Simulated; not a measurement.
These are frozen-core CCSD(T)/cc-pVTZ // M06-2X/def2-TZVP run with values and carry that method's errors. The geometry is that of the parent before the electron was removed.

Input:
```yaml
crystal:
  periodic: [false, false, false]
  atoms:
    - { symbol: B, position_ang: [1.354739, -0.152724, -0.052315] }
    - { symbol: C, position_ang: [-0.17099, 0.022834, 0.064983] }
    - { symbol: N, position_ang: [-1.445612, 0.204561, -0.189665] }
    - { symbol: O, position_ang: [0.323809, -0.15048, 1.212584] }
    - { symbol: H, position_ang: [2.026171, 0.826682, -0.123589] }
    - { symbol: H, position_ang: [1.773994, -1.231866, -0.325769] }
    - { symbol: H, position_ang: [-1.761875, 0.335764, -1.133772] }
    - { symbol: H, position_ang: [-2.119912, 0.213247, 0.563011] }
basis:
  gaussian: { orbitals: cc-pVTZ }
correlation:
  method: ccsd_t
total_charge: 1
magnetization:
  spin_polarized: true
  initial_magnetization: 1
```

Output:

```
WARN dft: RAYON_NUM_THREADS=2 ignored (pool sized by the plan → 2); use --threads N
Functional definition: HF
1021 factors; integrals over basis functions are off by at most 1.1e-3 eV
mean field evaluation 1: about -5268.6105 eV, gradient 3.9e1 eV
mean field evaluation 2: about -5268.6141 eV, gradient 3.9e1 eV
mean field evaluation 4: about -5275.1228 eV, gradient 4.9e0 eV
mean field evaluation 8: about -5275.4217 eV, gradient 1.1e0 eV
mean field evaluation 16: about -5275.9514 eV, gradient 1.0e-1 eV
mean field evaluation 32: about -5275.5114 eV, gradient 1.4e0 eV
mean field evaluation 64: about -5275.9440 eV, gradient 7.3e-1 eV
mean field evaluation 96: about -5275.2156 eV, gradient 3.6e0 eV
mean field evaluation 128: about -5272.8813 eV, gradient 1.1e0 eV
mean field evaluation 160: about -5276.1523 eV, gradient 3.9e-2 eV
mean field evaluation 192: about -5275.9515 eV, gradient 7.0e-2 eV
mean field -5276.15238464 eV, -193.8950238311 hartree, gradient 1.6e-6 eV, S^2 0.776774; 13 other end points of the search recorded, 0 dependent functions left out
determinant -5276.15238464 eV, -193.8950238311 hartree, with singles and doubles -5295.13328650 eV, -194.5925591087 hartree
determinant -5275.95157599 eV, -193.8876442492 hartree, with singles and doubles -5294.77656063 eV, -194.5794496749 hartree
determinant -5272.94175943 eV, -193.7770355308 hartree, with singles and doubles -5292.39673158 eV, -194.4919925703 hartree
determinant -5276.15238464 eV, -193.8950238311 hartree, with singles and doubles -5294.97099027 eV, -194.5865948321 hartree
determinant -5275.95157599 eV, -193.8876442492 hartree, with singles and doubles -5294.69756660 eV, -194.5765466977 hartree
4 core orbitals not correlated
reference -5276.15238464 eV, -193.8950238311 hartree; 11, 10 occupied and 161, 162 virtual orbitals, 1021 factors
second order -17.96317243 eV of doubles, -0.00000000 eV of singles
cycle   1  -18.81860986 eV  change   -4.2e-6 eV  update   5.0e-6
perturbative correction -0.83219245 eV, -0.0305825083 hartree
Total energy: -5295.80318695 eV, -194.6171774960 hartree
```

Cost: roughly 13 core-minutes.
